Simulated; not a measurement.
Consider the substitution at a C–Se bond: `[SiH3]C[SeH]` + `BO` → `BOC[SiH3]` + H₂Se.

Computed with an electronic-structure code on PBE0-D4/def2-TZVP structures; ΔE is electronic, products minus reactants. CCSD(T)/CBS adds triple-zeta CCSD(T) − MP2 to the extrapolated MP2 energy (def2 sets, frozen cores). This one scheme is used for every species. For Se outer-core shells are correlated without core-valence functions, which leaves a few kJ/mol of doubt a bond. Scalar relativity is left out up to krypton. Each species was taken in one conformer, which may not be the lowest.

```
       species  HF/def2-QZVPP energy (Eh)
`[SiH3]C[SeH]`                -2730.21521
          `BO`                 -101.37817
   `BOC[SiH3]`                 -430.52292
          H₂Se                -2401.05204
```

Problem. Work out ΔE.

Solution. ΔE = (-430.52292) + (-2401.05204) − (-2730.21521) − (-101.37817) = 0.01842 Eh = +48.4 kJ/mol. CCSD(T)/CBS gives +61.6 kJ/mol.

Largest T1 diagnostic among the species: 0.014.

Leaving LDA and LC-ωPBE aside and taking each functional with its dispersion term where it has one, the values, not all of them listed here, spread over 15.4 kJ/mol, from CAM-B3LYP-D4 to PBE-QIDH. LDA lies −5.9 kJ/mol from PBE without D4. At CCSD(T), def2-SVP lies −20.7 kJ/mol from the extrapolated value and def2-TZVPP −2.1 kJ/mol.

Wall-clock times of runs on species here (3 to 11 atoms): PBE0-D4/def2-TZVPP single point (4 runs), 0.56 to 3.9 s each; PBE0-D4/def2-TZVP vibrational analysis (4 runs), 4.5 s to 2.8 min each. They ran on 2 threads of AMD EPYC 7R13 or Arm Neoverse V1 (where recorded). Some hosts were shared, so the times are rough. The program was a development build.
